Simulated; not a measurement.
Results of a calculation; reference values are marked as such.
The neodymium ion Nd3+, configuration [Xe] 4f3 (the NIST ground configuration). Code: a radial shooting solver on a logarithmic mesh with Libxc functionals. Model: scalar-relativistic Kohn-Sham, exchange-only PBE, spin-polarised, spherical densities, point nucleus; open shells are filled with parallel spins first (spin-orbit coupling, left out, can overturn this in heavy ions).

Radial electron density D(r) = 4 pi r^2 rho(r):

r (bohr)  D(r) (e/bohr)   spin D(r)
0.001109          3.778  0.00000448
0.001271          4.731  0.00000560
0.001468          5.985  0.00000707
0.001681          7.447  0.00000878
0.001926          9.233   0.0000109
0.002225          11.54   0.0000135
0.002549          14.17   0.0000165
0.00292           17.30   0.0000201
0.003372          21.22   0.0000245
0.003864          25.54   0.0000293
0.004462          30.78   0.0000350
0.005112          36.35   0.0000409
0.005857          42.44   0.0000473
0.006764          49.31   0.0000541
0.007749          55.97   0.0000603
0.008878          62.49   0.0000659
0.01025           68.81   0.0000707
0.01175           73.78   0.0000735
0.01357           77.50   0.0000743
0.01554           79.21   0.0000728
0.01781           79.04   0.0000689
0.02057           77.07   0.0000620
0.02356           74.17   0.0000513
0.02721           71.18   0.0000300
0.03117           69.79  -0.0000123
0.03572           71.03   -0.000101
0.04125           75.97   -0.000297
0.04726           83.70   -0.000650
0.05414           92.81    -0.00125
0.06253           101.1    -0.00224
0.07164           104.6    -0.00346
0.08273           102.1    -0.00466
0.09478           94.48    -0.00468
0.1086            85.06    -0.00141
0.1254            78.17      0.0102
0.1437            77.95      0.0360
0.1646            83.36      0.0868
0.1901            89.88       0.184
0.2178            90.04       0.335
0.2515            79.80       0.577
0.2882            62.75       0.897
0.3302            45.77        1.30
0.3813            35.52        1.81
0.4369            34.92        2.31
0.5045            39.01        2.76
0.578             40.67        3.03
0.6622            36.86        3.11
0.7648            28.43        2.97
0.8762            20.18        2.66
1.004             14.36        2.26
1.159             11.14        1.77
1.328             9.541        1.30
1.534             7.915       0.838
1.757             5.961       0.491
2.013             3.887       0.251
2.325             2.074       0.106
2.664            0.9615      0.0409
3.052            0.3708      0.0143
3.525            0.1076     0.00448
4.038           0.02609     0.00143
4.664          0.004332    0.000377
5.343         0.0005874   0.0000855

D(r) has 4 maxima, at r = 0.0164, 0.0728, 0.204, 0.564 bohr, and minima at 0.0317, 0.135, 0.410 bohr, inside which lie 1.96, 11.16, 29.04 electrons.

Cost: the calculation behind this took 0.33 s of wall time on one thread (processor not recorded).
